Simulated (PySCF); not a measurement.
Polarisability and C₆ of At²⁺ (astatine, charge +2)

[Xe] 4f14 5d10 6s2 6p3, high-spin 4S determinant. Computed with PySCF 2.14 in aug-cc-pVQZ-PP with one added diffuse shell each of s, p, d, f, g type with ECP60MDF (8s8p6d4f3g, 117 functions), with a scalar-relativistic core potential. Coupled (time-dependent) response in atomic units; α is the mean over directions.

```tsv
method	mean α (bohr³)	C₆ (like pair)	S(−4)
UHF	15.86	129.2	42.69
PBE	15.98	129.8	45.35
```

S(−4) is the Cauchy moment in α(ω) = α(0) + S(−4) ω² + …

α(iu) at UHF:

| u (hartree) | α(iu) (bohr³) |
| --- | --- |
| 0 | 15.86 |
| 0.0500 | 15.76 |
| 0.100 | 15.45 |
| 0.200 | 14.34 |
| 0.300 | 12.86 |
| 0.500 | 9.823 |
| 0.750 | 6.976 |
| 1.00 | 5.163 |
| 1.50 | 3.214 |
| 2.00 | 2.247 |
| 3.00 | 1.310 |
| 5.00 | 0.6073 |

A single London oscillator, α(iu) = α/(1 + u²/ω²), gives C₆ = (3/4) ω α². Matching the computed C₆ needs ω = 4 × 129.2 / (3 × 15.86²) = 0.685 hartree.

For an ion, C₆ is the dispersion term alone; charge-induced terms of lower order in 1/R come first.

Energies and moments cover only the electrons outside the core potential. Spin-orbit coupling, which splits the p, d and f shells strongly at this Z, is absent. Spin-orbit coupling is strong in this species (close to jj coupling), so the high-spin LS determinant is a model state, not a physical level.
